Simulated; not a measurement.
Reactions of `CC(=N)N`.

Gas-phase electronic energies from the program, PBE0-D4/def2-TZVP geometries. CCSD(T)/CBS adds triple-zeta CCSD(T) − MP2 to the extrapolated MP2 energy (def2 sets, frozen cores). This one scheme is used for every species. Functionals use def2-TZVPP. B3LYP here is the variant with VWN-RPA as its local correlation; programs differ in this. Each species was taken in one conformer, which may not be the lowest.

| reaction | CCSD(T)/CBS(def2) (kJ/mol) |
| --- | --- |
| `CC(=N)N` + `OBS` → `CC(=N)SBO` + NH₃ | 14 |
| `CC(=N)N` + NH₃ → `N=C(N)N` + CH₄ | ? |
| `CC(=N)N` + `C=C` → `C=CC(C)=N` + NH₃ | -1 |
| `CC(=N)N` + CH₃SH → `CSC(=N)N` + CH₄ | -10 |

Fill in the missing values. (An estimate is asked.)

The calculation gave: `CC(=N)N` + NH₃ → `N=C(N)N` + CH₄: -14.1 kJ/mol.

Largest T1 diagnostic: 0.014, for `CC(=N)SBO`.

Wall-clock times of runs on species here: CCSD(T)/def2-TZVPP single point (10 runs), 0.55 s to 5.2 min each. They ran on 2 to 4 threads of various AMD EPYC, Arm Neoverse and Intel Xeon processors (where recorded). Some shared hosts; development build.
